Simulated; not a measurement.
Xe XLVIII, 7 electrons, occupied as [He] 2s2 2p3. Method: scalar-relativistic Kohn-Sham, BLYP, spin-polarised, spherical densities, point nucleus; open shells are filled with parallel spins first (spin-orbit coupling, left out, can overturn this in heavy ions); computed with a radial shooting solver on a logarithmic mesh with Libxc functionals.

Local quantities along the radius. ELF = 1/(1 + alpha^2) is the electron localisation function; alpha = (tau - tau_W)/tau_unif compares the Pauli kinetic energy density with that of the uniform gas (summed over spins); s = |grad rho|/(2 (3 pi^2)^(1/3) rho^(4/3)) is the reduced gradient. tau is taken from the large components.

| r (bohr) | ELF | alpha | s |
|---|---|---|---|
| 0.001967 | 1.000 | 0.01133 | 0.6052 |
| 0.002442 | 1.000 | 0.01198 | 0.5708 |
| 0.00303 | 1.000 | 0.01298 | 0.5465 |
| 0.003761 | 1.000 | 0.01445 | 0.5315 |
| 0.004668 | 1.000 | 0.01663 | 0.5251 |
| 0.005793 | 1.000 | 0.01990 | 0.5273 |
| 0.00719 | 0.999 | 0.02496 | 0.5388 |
| 0.008923 | 0.999 | 0.03313 | 0.5606 |
| 0.01107 | 0.998 | 0.04711 | 0.5947 |
| 0.01374 | 0.995 | 0.07273 | 0.6439 |
| 0.01706 | 0.985 | 0.1235 | 0.7110 |
| 0.02117 | 0.949 | 0.2319 | 0.7960 |
| 0.02628 | 0.818 | 0.4719 | 0.8847 |
| 0.03261 | 0.526 | 0.9495 | 0.9205 |
| 0.04047 | 0.300 | 1.526 | 0.7935 |
| 0.05023 | 0.298 | 1.535 | 0.5225 |
| 0.06234 | 0.520 | 0.9613 | 0.3719 |
| 0.07737 | 0.777 | 0.5352 | 0.4267 |
| 0.09603 | 0.880 | 0.3690 | 0.6076 |
| 0.1192 | 0.898 | 0.3368 | 0.9048 |
| 0.1479 | 0.861 | 0.4015 | 1.416 |
| 0.1836 | 0.715 | 0.6313 | 2.417 |
| 0.2278 | 0.350 | 1.363 | 4.674 |
| 0.2828 | 0.051 | 4.297 | 10.66 |
| 0.3509 | 0.002 | 21.34 | 29.84 |
| 0.4356 | 0.000 | 183.0 | 109.0 |

On this mesh the ELF has minima near r = 0.045 bohr, which separate the shells, and maxima near 0.12 (0.90).

Self-consistent cycle (total energy in hartree, residual of the potential): 1: -4680.472208, 6e+01; 2: -4682.132254, 4e+01; 3: -4683.345739, 2e-01; 4: -4683.351824, 5e-02; 5: -4683.351267, 6e-04; 6: -4683.351274, 3e-06; 7: -4683.351274, 4e-06; 8: -4683.351274, 2e-06; 9: -4683.351274, 1e-06; 10: -4683.351274, 5e-07; 11: -4683.351274, 6e-08; 12: -4683.351274, 2e-09.

The calculation behind this took 0.08 s (wall time) on one thread (processor not recorded).
